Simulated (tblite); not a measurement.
Compound: C6H13ClSi2.
SMILES with atom numbers: `[CH3:1][C@@:2]1([CH2:3][SiH3:4])[CH:5]=[C:6]([Cl:7])[CH2:8][SiH2:9]1` (hydrogens: H10, H11, H12 on C1; H13, H14 on C3; H15, H16, H17 on Si4; H18 on C5; H19, H20 on C8; H21, H22 on Si9)

A start from a force field or distance geometry was refined with tblite 0.8.0, GFN2-xTB geometry optimisation, gas phase. Values at the start:

```csv
coordinate,start
C1–H10,1.140 Å
C2–C3,1.446 Å
C2–C5,1.480 Å
C2–Si9,1.872 Å
C3–Si4,1.863 Å
C3–H13,1.129 Å
C3–H14,1.118 Å
Si4–H15,1.474 Å
C5=C6,1.275 Å
C5–H18,1.120 Å
C6–Cl7,1.806 Å
C6–C8,1.473 Å
C8–Si9,1.874 Å
C8–H19,1.113 Å
C8–H20,1.111 Å
Si9–H21,1.456 Å
C1–C2–C5,106.0°
C1–C2–Si9,107.0°
C2–Si9–C8,92.0°
C3–C2–C5,118.2°
C3–C2–Si9,115.8°
C5–C2–Si9,100.3°
C6–C8–Si9,99.4°
Cl7–C6–C8,118.6°
C1–C2–C5–C6,90°
C1–C2–Si9–C8,-82°
C5–C6–C8–Si9,23°
C6–C8–Si9–C2,-28°
```

How do these coordinates change at the GFN2-xTB level?

```json
{"coordinate": "C2–C3", "GFN2-xTB (Å or °)": "1.536", "change": "+0.090"}
{"coordinate": "C6–Cl7", "GFN2-xTB (Å or °)": "1.737", "change": "-0.069"}
{"coordinate": "C2–Si9", "GFN2-xTB (Å or °)": "1.924", "change": "+0.052"}
{"coordinate": "C1–H10", "GFN2-xTB (Å or °)": "1.090", "change": "-0.050"}
{"coordinate": "C5=C6", "GFN2-xTB (Å or °)": "1.322", "change": "+0.047"}
{"coordinate": "C5–H18", "GFN2-xTB (Å or °)": "1.080", "change": "-0.040"}
{"coordinate": "C3–Si4", "GFN2-xTB (Å or °)": "1.903", "change": "+0.040"}
{"coordinate": "C3–H13", "GFN2-xTB (Å or °)": "1.095", "change": "-0.034"}
{"coordinate": "C8–Si9", "GFN2-xTB (Å or °)": "1.906", "change": "+0.032"}
{"coordinate": "C3–H14", "GFN2-xTB (Å or °)": "1.093", "change": "-0.025"}
{"coordinate": "C2–C5", "GFN2-xTB (Å or °)": "1.504", "change": "+0.024"}
{"coordinate": "C8–H19", "GFN2-xTB (Å or °)": "1.090", "change": "-0.023"}
{"coordinate": "C8–H20", "GFN2-xTB (Å or °)": "1.090", "change": "-0.021"}
{"coordinate": "C6–C8", "GFN2-xTB (Å or °)": "1.493", "change": "+0.020"}
{"coordinate": "Si9–H21", "GFN2-xTB (Å or °)": "1.467", "change": "+0.011"}
{"coordinate": "Si4–H15", "GFN2-xTB (Å or °)": "1.467", "change": "-0.007"}
{"coordinate": "C3–C2–C5", "GFN2-xTB (Å or °)": "109.2", "change": "-9.0"}
{"coordinate": "C1–C2–Si9", "GFN2-xTB (Å or °)": "111.8", "change": "+4.8"}
{"coordinate": "C6–C8–Si9", "GFN2-xTB (Å or °)": "103.1", "change": "+3.7"}
{"coordinate": "C1–C2–C5", "GFN2-xTB (Å or °)": "109.2", "change": "+3.2"}
{"coordinate": "C5–C2–Si9", "GFN2-xTB (Å or °)": "103.2", "change": "+2.9"}
{"coordinate": "C2–Si9–C8", "GFN2-xTB (Å or °)": "94.2", "change": "+2.2"}
{"coordinate": "Cl7–C6–C8", "GFN2-xTB (Å or °)": "116.9", "change": "-1.7"}
{"coordinate": "C3–C2–Si9", "GFN2-xTB (Å or °)": "114.3", "change": "-1.5"}
{"coordinate": "C1–C2–Si9–C8", "GFN2-xTB (Å or °)": "-121", "change": "-39"}
{"coordinate": "C1–C2–C5–C6", "GFN2-xTB (Å or °)": "122", "change": "+32"}
{"coordinate": "C6–C8–Si9–C2", "GFN2-xTB (Å or °)": "3", "change": "+31"}
{"coordinate": "C5–C6–C8–Si9", "GFN2-xTB (Å or °)": "-2", "change": "-25"}
```

The energy falls by 20.3 kcal/mol over 182 L-BFGS steps, the largest force on an atom goes from 4.26 to 0.010 eV/Å, and the atoms move by 0.696 Å rms after alignment. The bond that changes most is C2–C3 (both ends sp3 carbon bound to silicon), which lengthens by 0.090 Å. Bonds longer at the end by more than 0.005 Å: 9 of 22; shorter: 10. Among the dihedrals that turn most is H12–C1–C2–C5, from -9° to -60°. Rotational constants go from 1399, 650.1, 570.8 to 1180, 737.2, 617.0 MHz.

Its GFN2-xTB frequencies are all real (lowest 55 cm⁻¹). One conformer, not necessarily the lowest. 3 starts were optimised and ended at 0.00, 0.17 and 0.18 kcal/mol (GFN2-xTB); the lowest of these is shown.

The numbers are calculated, not measured.

Wall times with 22 atoms in the input: GFN2-xTB harmonic vibrations run, 1.4 s; GFN2-xTB geometry optimisation, 2.2 s. They ran on one thread of Arm Neoverse V1. This isn't a like-for-like benchmark. The hosts were shared with other jobs.
